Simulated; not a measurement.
Species: No22+. Configuration: [Hg]. All-electron calculation, Dirac Kohn-Sham, exchange-only PBE, spin-unpolarised, spherical densities, finite nucleus; Fermi nuclear charge, rms radius 5.9 fm (estimated from 0.836 A^(1/3) + 0.57 fm). Program: a radial shooting solver on a logarithmic mesh with Libxc functionals.

Radial electron density D(r) = 4 pi r^2 rho(r):

r (bohr)  D(r) (e/bohr)
0.001967          84.28
0.002582          107.1
0.003417          131.6
0.004485          152.7
0.005934          166.7
0.007788          168.9
0.01031           159.7
0.01353           148.0
0.0179            148.6
0.02349           169.9
0.03108           197.5
0.0408            198.9
0.05398           173.4
0.07085           170.3
0.09375           198.4
0.1231            183.2
0.1628            133.9
0.2137            142.4
0.2828            140.8
0.3712            82.13
0.4911            52.48
0.6446            41.69
0.8529            19.41
1.119             5.269
1.481            0.6502
1.944           0.02437
2.572         0.0001285

D(r) has 4 maxima, at r = 0.00713, 0.0362, 0.102, 0.247 bohr, and minima at 0.0155, 0.0633, 0.178 bohr, inside which lie 2.13, 10.77, 30.15 electrons.

Timing: the calculation behind this took 0.17 s of wall time on one thread (processor not recorded).
